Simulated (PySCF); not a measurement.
Compound: quadricyclane, C₇H₈.
Atom-mapped SMILES: `[CH2:1]1[C@@H:2]2[C@H:3]3[C@@H:4]2[C@H:5]2[C@@H:6]1[C@@H:7]32`

Geometry (PBE0-D3(BJ)/def2-SVP, Å), atoms numbered from 1 in this order:
```xyz
15
C7H8 angstrom
C     -1.0344   -0.9803   -0.1796
C      0.4643   -1.1135   -0.0636
C      1.0360    0.0037    0.7747
C      1.1563    0.0525   -0.7265
C      0.0817    1.1558   -0.7768
C     -1.1316    0.5251   -0.1385
C     -0.0386    1.1070    0.7245
H     -1.4204   -1.3993   -1.1233
H     -1.5636   -1.4570    0.6617
H      0.9593   -2.0873   -0.0555
H      1.8107   -0.1234    1.5316
H      2.0420   -0.0297   -1.3572
H      0.0529    2.0130   -1.4503
H     -2.0908    1.0444   -0.1986
H     -0.1788    1.9193    1.4383
```

NICS is the negative of the GIAO shielding at a point without a nucleus: at the ring centre (0) and 1 Å above and below it (1); zz is the component along the ring normal. Level: GIAO PBE0/pcSseg-1 (PySCF, non-relativistic, gas phase) on the PBE0-D3(BJ)/def2-SVP geometry, one conformer.

Ring bond lengths (Å), with Mayer bond orders in brackets: C1–C2 1.509 (0.96), C2–C3 1.509 (0.93), C3–C7 1.541 (0.94), C7–C6 1.509 (0.93), C6–C1 1.509 (0.96); C2–C3 1.509 (0.93), C3–C4 1.507 (0.90), C4–C2 1.509 (0.93); C3–C4 1.507 (0.90), C4–C5 1.541 (0.94), C5–C7 1.507 (0.90), C7–C3 1.541 (0.94); C5–C6 1.509 (0.93), C6–C7 1.509 (0.93), C7–C5 1.507 (0.90).

**Question.** What do the NICS probes read (ppm)?

**Answer.** 
```tsv
ring	type	NICS(0)	NICS(1), two faces	NICS(1)zz, two faces	rms pucker (Å)	centre to ring atoms, mean (Å)
C1–C2–C3–C7–C6	5-membered carbocycle; formal bonds all single	-14.8	-23.8 / -4.0	-22.1 / -8.9	0.14	1.27
C2–C3–C4	3-membered carbocycle; formal bonds all single	-45.9	-14.8 / -10.8	-37.9 / -29.2	0.00	0.87
C3–C4–C5–C7	4-membered carbocycle; formal bonds all single	-11.6	-16.7 / 3.2	-10.6 / 10.9	0.00	1.08
C5–C6–C7	3-membered carbocycle; formal bonds all single	-45.9	-10.8 / -14.8	-29.2 / -37.9	0.00	0.87
```

**Question.** What do they say, and how far can they be read as aromaticity?

**Answer.** 
- C1–C2–C3–C7–C6: mean NICS(1)zz -15.5 ppm, shielded. C1, C2, C3, C6, C7 have four or more neighbours, and the NICS criterion for π rings isn't applied. The two faces differ by 13.2 ppm, so no symmetry operation interchanges them.
- C2–C3–C4: mean NICS(1)zz -33.6 ppm, shielded. C2, C3, C4 have four or more neighbours; no verdict on aromaticity is drawn. The two faces differ by 8.7 ppm, so no symmetry operation interchanges them. NICS(0) lies 33 ppm below the mean NICS(1).
- C3–C4–C5–C7: mean NICS(1)zz 0.2 ppm, near zero. C3, C4, C5, C7 have four or more neighbours, and the NICS criterion for π rings isn't applied. The two faces differ by 21.5 ppm, so no symmetry operation interchanges them.
- C5–C6–C7: mean NICS(1)zz -33.6 ppm, shielded. C5, C6, C7 have four or more neighbours, and the NICS criterion for π rings isn't applied. The two faces differ by 8.7 ppm, so no symmetry operation interchanges them. NICS(0) lies 33 ppm below the mean NICS(1).

**Question.** What are the shieldings of the ring atoms and their hydrogens in the same run (means over atoms taken as equivalent)?

**Answer.** 
| atoms | environment | σ isotropic (ppm) | principal values of the symmetric part, first atom (ppm) |
| --- | --- | --- | --- |
| C1 | ring CH2 carbon | 149.6 | 126.4, 160.3, 161.9 |
| C2 (×2) | sp3 carbon at a ring junction | 159.8 | 131.2, 138.8, 209.3 |
| C3 (×4) | sp3 carbon at a ring junction | 168.2 | 133.6, 158.9, 212.0 |
| H8 (×2) | methylene hydrogen | 29.30 | 24.9, 25.6, 37.4 |
| H10 (×2) | methine hydrogen | 30.17 | 23.2, 26.4, 40.9 |
| H11 (×4) | methine hydrogen | 29.90 | 23.6, 26.3, 39.8 |

**Question.** How do the values depend on the level or the medium?

**Answer.** 
| level | NICS(0), C1–C2–C3–C7–C6 | mean NICS(1)zz, C1–C2–C3–C7–C6 | NICS(0), C2–C3–C4 | mean NICS(1)zz, C2–C3–C4 | NICS(0), C3–C4–C5–C7 | mean NICS(1)zz, C3–C4–C5–C7 |
| --- | --- | --- | --- | --- | --- | --- |
| PBE0/pcSseg-1, gas | -14.8 | -15.5 | -45.9 | -33.6 | -11.6 | 0.2 |
| wB97X-D/pcSseg-2, gas | -14.6 | -14.9 | -46.7 | -34.1 | -11.7 | -0.1 |
| PBE0/pcSseg-1, IEF-PCM dimethylsulfoxide | -14.9 | -15.6 | -46.3 | -33.8 | -11.6 | 0.2 |
| PBE0/pcSseg-1, IEF-PCM methanol | -14.9 | -15.6 | -46.3 | -33.8 | -11.6 | 0.2 |

The geometry is the same throughout; the continuum's cavity takes Bondi-type radii × 1.2.

Wall times with 15 atoms in the input: PBE0/pcSseg-1 NMR shielding (3 runs), 18 to 28 s each; wB97X-D/pcSseg-2 NMR shielding, 2.4 min. They ran on one thread of Intel Xeon Platinum 8488C (where recorded). Each time covers all that its run computed. Some hosts were shared, so the times are rough.
